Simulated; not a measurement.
An input meant for the cluster AlF3 (charge 0, singlet).

```yaml
crystal:
  periodic: [false, false, false]
  atoms:
    - {symbol: Al, position_ang: [-0.000020, 0.000268, -0.000097]}
    - {symbol: F, position_ang: [0.801472, 0.261072, 1.415041]}
    - {symbol: F, position_ang: [0.806625, -0.600569, -1.304464]}
    - {symbol: F, position_ang: [-1.608076, 0.339229, -0.110480]}
basis:
  gaussian: {orbitals: "6-31G*", final_grid: {core_spheres: 20, valence_spheres: 16, degree: 47}}
magnetization: {spin_polarized: true, initial_magnetization: 0}
hamiltonian: {xc: {name: HF}}
correlation: {active_space: {window: {electrons: 2, orbitals: 1}}}
scf: {omitted_lower_state_checks: [starts]}
```

```sh
$ dft run in.yaml --threads 4 --pin off --events-out ev --progress --plain --max-ram 3916MiB
```

Task: Predict how the program answers.

Result: The program refused the input.
```
Error: invalid value for `correlation.active_space`: it starts from restricted Hartree–Fock orbitals; set hamiltonian.xc: hf without magnetization.spin_polarized
```

The run behind this (4 atoms in its input) lasted 0.05 s of wall time on 4 threads of Arm Neoverse N1. The host was shared, so the time is rough. The program was a development build.
